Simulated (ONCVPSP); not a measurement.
**Cutoff test, P, ONCV**

```
Element                 : phosphorus (P)
Generator               : ONCVPSP 4.0.1
Type                    : optimised norm-conserving Vanderbilt (ONCV)
Functional              : PBE
Relativity              : fully relativistic
Frozen core             : [Ne]
Valence charge          : 5
Reference configuration : 3s1.5 3p3.5
Partial waves           : 3s: rc 1.68 bohr, ncon 3, nbas 7, qcut 4.5 1/bohr, 2 projectors, debl 2.9 Ha; 3p: rc 1.90 bohr, ncon 3, nbas 6, qcut 4.3 1/bohr, 1 projector; d scattering state at 0.02 Ha: rc 1.68 bohr, ncon 3, nbas 7, qcut 5.3 1/bohr, 3 projectors, debl 2.1 Ha
Local potential         : polynomial inside 1.48 bohr (lpopt 5, dvloc0 1 Ha)
Core correction         : polynomial model core, fcfact 0.15
```

Open shells are filled in proportion to 2j + 1.

Q: For each optimised wave give the share of its norm inside rc, the residual kinetic energy above qcut (Ha) and the cutoffs (Ha) for errors of 10, 1, 0.1 and 0.01 mHa per electron.

A:

```json
{"wave": "3s", "norm inside rc": "0.440", "residual KE": "3.1e-04", "10 mHa": "6.1", "1 mHa": "8.9", "0.1 mHa": "22.3", "0.01 mHa": "55.1"}
{"wave": "s projector 2", "norm inside rc": "0.104", "residual KE": "1.9e-03", "10 mHa": "8.5", "1 mHa": "11.4", "0.1 mHa": "33.7", "0.01 mHa": "59.6"}
{"wave": "3p j=3/2", "norm inside rc": "0.379", "residual KE": "4.6e-05", "10 mHa": "3.0", "1 mHa": "4.3", "0.1 mHa": "6.0", "0.01 mHa": "27.1"}
{"wave": "3p j=1/2", "norm inside rc": "0.382", "residual KE": "4.4e-05", "10 mHa": "3.0", "1 mHa": "4.4", "0.1 mHa": "6.0", "0.01 mHa": "27.0"}
{"wave": "d projector 1 j=5/2", "norm inside rc": "0.000", "residual KE": "8.7e-05", "10 mHa": "0.0", "1 mHa": "0.4", "0.1 mHa": "8.9", "0.01 mHa": "not reached"}
{"wave": "d projector 2 j=5/2", "norm inside rc": "0.153", "residual KE": "1.1e-02", "10 mHa": "14.1", "1 mHa": "27.1", "0.1 mHa": "72.9", "0.01 mHa": "88.5"}
{"wave": "d projector 3 j=5/2", "norm inside rc": "0.111", "residual KE": "5.5e-02", "10 mHa": "18.3", "1 mHa": "35.4", "0.1 mHa": "109.9", "0.01 mHa": "176.4"}
{"wave": "d projector 1 j=3/2", "norm inside rc": "0.000", "residual KE": "8.7e-05", "10 mHa": "0.0", "1 mHa": "0.4", "0.1 mHa": "9.0", "0.01 mHa": "not reached"}
{"wave": "d projector 2 j=3/2", "norm inside rc": "0.153", "residual KE": "1.1e-02", "10 mHa": "14.1", "1 mHa": "27.1", "0.1 mHa": "73.0", "0.01 mHa": "88.6"}
{"wave": "d projector 3 j=3/2", "norm inside rc": "0.111", "residual KE": "5.6e-02", "10 mHa": "18.3", "1 mHa": "35.4", "0.1 mHa": "110.0", "0.01 mHa": "176.5"}
```

The occupied waves need 8.9 Ha and 22 Ha for 1 and 0.1 mHa. Rows with under 1 % of the norm inside rc give no meaningful cutoff. The cutoffs count occupied waves only; projector 3 of the d channel, the hardest unoccupied one, needs 35 Ha at the loose tolerance.

Time and hardware: the ONCVPSP run behind this took 5.7 s of wall time on one thread (processor not recorded).
